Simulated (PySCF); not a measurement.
**Highest orbital energy against ionisation energy along the noble gases**

Calculated with PySCF 2.14, no spin-orbit coupling. Each cell gives −ε(HOMO) / ΔSCF in eV; NIST values include spin-orbit coupling, (s) semi-empirical, (t) theoretical.

```tsv
species	UHF	LDA	PBE	PBE0	r2SCAN	NIST (lowest levels)
Ne(2+) (aug-cc-pVTZ with one added diffuse shell each of s, p, d, f type, non-relativistic)	64.108 / 61.840	52.122 / 63.614	52.543 / 63.877	55.741 / 63.733	53.383 / 63.618	63.423
Ar(2+) (aug-cc-pV(T+d)Z with one added diffuse shell each of s, p, d, f type, non-relativistic)	40.438 / 39.402	34.097 / 40.842	34.166 / 40.731	36.021 / 40.733	34.605 / 40.702	40.735 ± 0.012 (s)
Kr(2+) (aug-cc-pVTZ-PP with one added diffuse shell each of s, d, f type with ECP10MDF, ECP)	35.147 / 34.336	29.900 / 35.728	29.800 / 35.440	31.418 / 35.482	30.272 / 35.575	35.838 ± 0.02
Xe(2+) (aug-cc-pVTZ-PP with one added diffuse shell each of d, f type with ECP28MDF, ECP)	30.038 / 29.367	25.876 / 30.812	25.708 / 30.478	27.063 / 30.501	26.050 / 30.514	31.05 ± 0.04 (s)
Rn(2+) (aug-cc-pVTZ-PP with one added diffuse shell each of d, f type with ECP60MDF, ECP)	28.140 / 27.523	24.389 / 29.034	24.167 / 28.665	25.429 / 28.671	24.444 / 28.596	29.4 ± 1 (s)
```

Q: How far is −ε(HOMO) from ΔSCF on average for each method, and why?

A: UHF 1.08 eV; LDA -6.73 eV; PBE -6.56 eV; PBE0 -4.69 eV; r2SCAN -6.05 eV. Hartree-Fock orbital energies lack relaxation and so exceed the ΔSCF value; semilocal functionals have convex E(N) from self-interaction, so their HOMO lies far too high; exact exchange moves hybrids part of the way back.
